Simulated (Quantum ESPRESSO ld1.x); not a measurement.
Input file for ld1.x (Quantum ESPRESSO 7.5):

```
 &input
    zed=86.0,
    iswitch=1,
    rel=1,
    dft='OLYP',
    config='[Hg] 6p1 7s2 6d0 7p0',
    verbosity='high',
    prefix='ld1',
    max_out_wfc=37,
    file_charge='ld1.rho',
 /
```

It prints:

```
     Program LD1 v.7.5 starts

     Message from routine set_dft_from_name:
     OPTX untested! please test
     Message from routine set_dft_from_name:
     OPTX untested! please test
     --------------------------- All-electron run ----------------------------

     scalar relativistic calculation

     atomic number is 86.00
     dft =OLYP   lsd =0 sic =0 latt =0  beta=0.20 tr2=1.0E-14
     Exchange-correlation= OLYP
                           (   0   3   6   3   0   0   0)
     mesh =2133 r(mesh) =  99.64887 a.u. xmin = -8.00 dx = 0.00800
     1 Ry =  13.60569312 eV, c = 137.03599908

     n l     nl                  e(Ry)          e(Ha)          e(eV)
     1 0     1S 1( 2.00)   -7253.176114163   -3626.588057081 -98684.4883763
     2 0     2S 1( 2.00)   -1323.856850109    -661.928425054 -18011.9900414
     2 1     2P 1( 6.00)   -1122.658919090    -561.329459545 -15274.5527349
     3 0     3S 1( 2.00)    -327.057688655    -163.528844328  -4449.8465454
     3 1     3P 1( 6.00)    -270.189249190    -135.094624595  -3676.1120096
     4 0     4S 1( 2.00)     -80.268675327     -40.134337663  -1092.1109639
     4 1     4P 1( 6.00)     -61.649454446     -30.824727223   -838.7835584
     3 2     3D 1(10.00)    -215.893481497    -107.946740748  -2937.3804565
     5 0     5S 1( 2.00)     -17.809536701      -8.904768351   -242.3110910
     5 1     5P 1( 6.00)     -12.364384742      -6.182192371   -168.2260245
     4 2     4D 1(10.00)     -41.254725820     -20.627362910   -561.2991394
     6 0     6S 1( 2.00)      -4.215497908      -2.107748954    -57.3547709
     5 2     5D 1(10.00)      -6.333248675      -3.166624338    -86.1682379
     4 3     4F 1(14.00)     -19.005608190      -9.502804095   -258.5844727
     6 1     6P 1( 1.00)      -2.910597425      -1.455298713    -39.6006954
     7 0     7S 1( 2.00)      -1.583716391      -0.791858196    -21.5475592
     6 2     6D 1( 0.00)      -1.607274626      -0.803637313    -21.8680853
     7 1     7P 1( 0.00)      -1.211012767      -0.605506383    -16.4766681

     final scf error:  2.6E-15 reached in  40 iterations

     Etot =  -47122.032423 Ry,  -23561.016211 Ha, -641127.912474 eV

     Ekin =   54081.886837 Ry,   27040.943418 Ha,  735821.555811 eV
     Encl = -118025.093837 Ry,  -59012.546918 Ha,-1605813.207558 eV
     Eh   =   17673.946455 Ry,    8836.973228 Ha,  240466.291741 eV
     Exc  =    -852.771877 Ry,    -426.385939 Ha,  -11602.552469 eV

     normalization and overlap integrals

     s(1S/1S) =  1.000000  <r> =   0.0150  <r2> =    0.0003  r(max) =   0.0091
     s(1S/2S) = -0.045863
     s(1S/3S) = -0.020107
     s(1S/4S) = -0.010096
     s(1S/5S) = -0.004837
     s(1S/6S) = -0.002125
     s(1S/7S) = -0.001014
     s(2S/2S) =  1.000000  <r> =   0.0632  <r2> =    0.0047  r(max) =   0.0536
     s(2S/3S) = -0.013095
     s(2S/4S) = -0.006257
     s(2S/5S) = -0.002964
     s(2S/6S) = -0.001299
     s(2S/7S) = -0.000620
     s(2P/2P) =  1.000000  <r> =   0.0580  <r2> =    0.0041  r(max) =   0.0449
     s(2P/3P) = -0.010046
     s(2P/4P) = -0.004564
     s(2P/5P) = -0.002041
     s(2P/6P) = -0.000833
     s(2P/7P) = -0.000432
     s(3S/3S) =  1.000000  <r> =   0.1631  <r2> =    0.0304  r(max) =   0.1504
     s(3S/4S) = -0.004613
     s(3S/5S) = -0.002104
     s(3S/6S) = -0.000916
     s(3S/7S) = -0.000436
     s(3P/3P) =  1.000000  <r> =   0.1659  <r2> =    0.0320  r(max) =   0.1516
     s(3P/4P) = -0.003829
     s(3P/5P) = -0.001650
     s(3P/6P) = -0.000669
     s(3P/7P) = -0.000347
     s(4S/4S) =  1.000000  <r> =   0.3564  <r2> =    0.1433  r(max) =   0.3374
     s(4S/5S) = -0.001513
     s(4S/6S) = -0.000643
     s(4S/7S) = -0.000305
     s(4P/4P) =  1.000000  <r> =   0.3815  <r2> =    0.1653  r(max) =   0.3569
     s(4P/5P) = -0.001210
     s(4P/6P) = -0.000480
     s(4P/7P) = -0.000248
     s(3D/3D) =  1.000000  <r> =   0.1505  <r2> =    0.0265  r(max) =   0.1241
     s(3D/4D) = -0.002813
     s(3D/5D) = -0.001031
     s(3D/6D) = -0.000353
     s(5S/5S) =  1.000000  <r> =   0.7676  <r2> =    0.6588  r(max) =   0.7216
     s(5S/6S) = -0.000403
     s(5S/7S) = -0.000188
     s(5P/5P) =  1.000000  <r> =   0.8683  <r2> =    0.8469  r(max) =   0.8006
     s(5P/6P) = -0.000291
     s(5P/7P) = -0.000148
     s(4D/4D) =  1.000000  <r> =   0.3984  <r2> =    0.1829  r(max) =   0.3626
     s(4D/5D) = -0.000838
     s(4D/6D) = -0.000282
     s(6S/6S) =  1.000000  <r> =   1.7198  <r2> =    3.2967  r(max) =   1.5804
     s(6S/7S) = -0.000102
     s(5D/5D) =  1.000000  <r> =   1.0593  <r2> =    1.2777  r(max) =   0.9321
     s(5D/6D) = -0.000158
     s(4F/4F) =  1.000000  <r> =   0.4063  <r2> =    0.1954  r(max) =   0.3191
     s(6P/6P) =  1.000000  <r> =   2.0773  <r2> =    4.8308  r(max) =   1.8695
     s(6P/7P) = -0.000075
     s(7S/7S) =  1.000000  <r> =   3.6190  <r2> =   14.4720  r(max) =   3.4613
     s(6D/6D) =  1.000000  <r> =   2.9439  <r2> =    9.7100  r(max) =   2.6370
     s(7P/7P) =  1.000000  <r> =   4.2761  <r2> =   20.3689  r(max) =   4.0619

     ------------------------ End of All-electron run ------------------------
```

Run on one thread of a shared host, so times are rough (Intel(R) Xeon(R) Processor @ 2.60GHz): 0.81 s of CPU time, 0.85 s wall, 40 iterations on 2133 mesh points.
